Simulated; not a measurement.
Correlation energies from several functionals, in hartree. Species: Au [Xe] 4f14 5d10 6s1; Sc19+ [He]; Ir4+ [Xe] 4f14 5d5; Th4+ [Rn]; K [Ar] 4s1. All-electron calculation, non-relativistic Kohn-Sham, LDA (Slater exchange, Perdew-Wang correlation), spin-polarised, spherical densities, point nucleus. Program: a radial shooting solver on a logarithmic mesh with Libxc functionals. Every spin shell is full or empty, so the densities are truly spherical. Functionals are evaluated on that one density, not self-consistently.

| functional | Au | Sc19+ | Ir4+ | Th4+ | K |
|---|---|---|---|---|---|
| PW92 | -8.2047 | -0.24509 | -7.7156 | -9.2451 | -1.4887 |
| VWN5 | -8.2383 | -0.24597 | -7.7482 | -9.2815 | -1.4955 |
| PZ | -8.2107 | -0.24582 | -7.7152 | -9.2566 | -1.4861 |
| Chachiyo | -8.1137 | -0.24337 | -7.6277 | -9.1500 | -1.4626 |
| PBEsol | -5.4093 | -0.062805 | -5.0437 | -6.0970 | -0.84865 |
| LYP | -4.2844 | -0.049973 | -3.9845 | -4.7588 | -0.78206 |
| P86 | -5.4282 | -0.14761 | -5.0553 | -6.1295 | -0.83301 |
| AM05 | -7.7295 | -0.21358 | -7.2718 | -8.7296 | -1.3532 |
| TPSS | -4.8288 | -0.049168 | -4.4990 | -5.4508 | -0.73259 |
| Tao-Mo | -4.7234 | -0.033523 | -4.4000 | -5.3378 | -0.67431 |

Time and hardware: 5 timed runs behind this took 0.1 to 0.43 s of wall time each (median 0.39 s), on one thread (processor not recorded).
